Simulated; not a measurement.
Harmonic frequencies (cm⁻¹) at PBE0-D4/def2-TZVP from the program: 34, 83, 148, 156, 164, 208, 249, 393, 427, 528, 597, 651, 667, 724, 760, 763, 823, 864, 900, 904, 948, 1164, 1273, 1441, 1446, 2193, 2200, 2207, 2590, 2680, 3049, 3134, 3143.

Each molecule was computed in one conformer, which needn't be the lowest.

Problem. Which molecule is it?
A. `B[SiH2][SiH](C)F`
B. `C[SiH](F)B[SiH3]`
C. `FB([SiH3])C[SiH3]`
D. `BC([SiH3])[SiH2]F`

Solution. A.

Wall times of runs on species here: PBE0-D4/def2-TZVP vibrational analysis (4 runs), 1.9 to 3.5 min each. They ran on 4 threads of AMD EPYC 7B13 or Arm Neoverse V1 (where recorded). Some shared hosts; development build.
